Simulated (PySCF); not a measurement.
Molecule: SMILES C#C[BH2-][PH3+], C2H6BP.

Geometry (Å), atoms numbered from 1 in this order:
```xyz
10

C     2.2747   -0.5101    0.2152
C     1.2766    0.1602    0.1996
B    -0.0039    1.0466    0.1823
P    -1.2885   -0.3262   -0.2335
H     3.1622   -1.0753    0.2342
H    -0.2997    1.4913    1.2472
H    -0.0374    1.8342   -0.7111
H    -2.6602   -0.1571   -0.3905
H    -1.0710   -1.0506   -1.3910
H    -1.3439   -1.4085    0.6251
```

Frames of a GFN2-xTB Langevin trajectory at 200 K; GIAO PBE0/pcSseg-1 shieldings in PySCF 2.14.0 with density-fitted response routines, gas phase, non-relativistic; equivalent atoms averaged within each frame.

Referencing at the same level of theory: ¹³C (σref 186.93) and ¹H (σref 31.72) vs TMS; ¹¹B (σref 100.07) against BF3·OEt2; ³¹P (σref 318.38) against H3PO4. The references are static minima.

How do the shifts (ppm) fluctuate along the trajectory?

## Answers


| time (fs) | C1 | C2 | B3 | P4 | H8/H9/H10 | H5 | H6/H7 |
| --- | --- | --- | --- | --- | --- | --- | --- |
| optimised geometry | 94.3 | 96.6 | -49.8 | -171.1 | 3.76 | 1.64 | 1.92 |
| 250 | 96.2 | 93.5 | -48.1 | -188.8 | 3.64 | 1.95 | 1.68 |
| 425 | 95.7 | 99.5 | -45.0 | -154.4 | 4.37 | 1.87 | 2.77 |
| 625 | 98.4 | 105.5 | -53.2 | -174.4 | 3.56 | 2.71 | 2.08 |
| 800 | 92.7 | 102.8 | -53.0 | -150.0 | 4.35 | 0.92 | 1.05 |
| 1000 | 93.8 | 100.7 | -50.0 | -153.5 | 4.53 | 1.55 | 1.39 |
| mean of frames | 95.4 | 100.4 | -49.9 | -164.2 | 4.09 | 1.80 | 1.79 |
| standard deviation | 2.2 | 4.5 | 3.5 | 16.8 | 0.45 | 0.65 | 0.67 |

5 frames give an uncertainty of the mean of about the standard deviation over 2.2 at best, since frames this close in time may not be independent; classical motion lacks zero-point vibration, and the reference would need the same averaging.

Timing: 6 timed runs behind this (PBE0/pcSseg-1 NMR shielding; inputs of 10 atoms) took 7.8 to 13 s of wall time each (median 8.1 s), on one thread (processor not recorded).
